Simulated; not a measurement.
Reactions of CH5Sb (`[CH3][SbH2]`).

Calculated with an electronic-structure code (gas phase, PBE0-D4/def2-TZVP geometries, no zero-point term in ΔE). CCSD(T)/CBS is the MP2 limit (def2-TZVPP, def2-QZVPP) plus CCSD(T) − MP2 in def2-TZVPP, frozen cores. This one scheme is used for every species. Functionals use def2-TZVPP. No spin–orbit coupling; open shells (•) take unrestricted orbitals. Elements past krypton have def2 core potentials. For Sb outer-core shells are correlated without core-valence functions, which leaves a few kJ/mol of doubt a bond. Each species was taken in one conformer, which may not be the lowest.

| reaction | CCSD(T)/CBS(def2) (eV) |
| --- | --- |
| `[CH3][SbH2]` + `OC[SiH2]CCl` → `ClC[SiH2][SbH2]` + `CCO` | ? |
| `[CH3][SbH2]` + `CO[SiH2][AlH][CH3]` → `[CH3][AlH][SiH2][SbH2]` + `COC` | 0.72 |
| `[CH3][SbH2]` + `N[Si](N)(N)Cl` → `[CH3][SbH][NH2]` + `N[SiH](N)Cl` | 0.79 |
| `[CH3][SbH2]` + `CCN` → `CC[NH][SbH2]` + CH₄ | ? |
| `[CH3][SbH2]` + `BNC(C)=O` → `[CH3][SbH][C](C)=O` + `BN` | 0.09 |
| `[CH3][SbH2]` + H₂O → `[OH][SbH2]` + CH₄ | ? |
| `[CH3][SbH2]` + H₂ → `[SbH3]` + CH₄ | -0.49 |
| `[CH3][SbH2]` + `CC(=N)O` → `C/C(O)=[N]\[SbH2]` + CH₄ | -0.11 |
| `[CH3][SbH2]` + `[CH3]`• → `[CH3][SbH]`• + CH₄ | -1.78 |
| `[CH3][SbH2]` + `NBOCN` → `NC[O][SbH2]` + `CBN` | 0.80 |

Task: Fill in the missing values. (Estimate.)

Result: the program gave: `[CH3][SbH2]` + `OC[SiH2]CCl` → `ClC[SiH2][SbH2]` + `CCO`: -0.46 eV; `[CH3][SbH2]` + `CCN` → `CC[NH][SbH2]` + CH₄: -0.16 eV; `[CH3][SbH2]` + H₂O → `[OH][SbH2]` + CH₄: -0.20 eV.

Largest T1 diagnostic: 0.015, for `[CH3][SbH][C](C)=O`.

Wall times of runs on species here (2 to 14 atoms): PBE0-D4/def2-TZVPP single point (27 runs), 0.05 to 5.5 s each; MP2/def2-QZVPP single point (21 runs), 4.6 to 56 s each; PBE0-D4/def2-TZVP relaxation (27 runs), 0.15 to 88 s each; CCSD(T)/def2-TZVPP single point (27 runs), 0.1 s to 17 min each. They ran on 2 to 4 threads of various Arm Neoverse and Intel Xeon processors (where recorded). Some hosts were shared with other jobs. The program was a development build.
